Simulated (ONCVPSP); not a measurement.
# Pseudopotential generation for Ho: ONCV, PBEsol, scalar-relativistic.

```
Element                 : holmium
Generator               : ONCVPSP 4.0.1
Type                    : optimised norm-conserving Vanderbilt (ONCV)
Functional              : PBEsol
Relativity              : scalar-relativistic
Frozen core             : [Kr] 4d10 4f10
Valence charge          : 11
Reference configuration : 5s2 5p6 5d1 6s2
Partial waves           : 5s+6s: rc 2.15 bohr, ncon 4, nbas 7, qcut 4.9 1/bohr, 2 projectors; 5p: rc 2.15 bohr, ncon 5, nbas 9, qcut 7.2 1/bohr, local; 5d: rc 2.95 bohr, ncon 3, nbas 7, qcut 6.2 1/bohr, 1 projector
Local potential         : the p channel
Core correction         : none
```

All-electron outer shells of the reference configuration (PBEsol, scalar-relativistic, ld1.x):

| shell | level (eV) | outermost node (bohr) | outermost maximum (bohr) |
| --- | --- | --- | --- |
| 5s | -54.44 | 0.61 | 1.13 |
| 5p | -29.15 | 0.66 | 1.28 |
| 4f | -9.39 | – | 0.52 |
| 6s | -4.36 | 1.52 | 3.22 |
| 5d | -2.22 | 0.74 | 1.91 |

Problem. Does the generator finish with these settings?

Solution. Yes, a potential is produced and its reference levels are reproduced.

Problem. Estimate the cutoffs (Ha) at which the residual kinetic energy of the hardest occupied pseudo-wave falls to 1 and 0.1 mHa per electron.

Solution. 16 Ha and 20 Ha.

Problem. Does the potential have ghost states?

Solution. No bound ghost flagged; GHOST(+) flagged for s at 24.2 eV.

Problem. Which valence shell sets the plane-wave cutoff?

Solution. 5p: 16 Ha for 1 mHa per electron, against 9 Ha for 5d.

Its largest configuration-test error is -170 meV (5s2 5p5 5d1 6s2). 1 of 4 tests not solved or not reliable.

Run time: the ONCVPSP run behind this took 3 s (wall time) on one thread (processor not recorded).
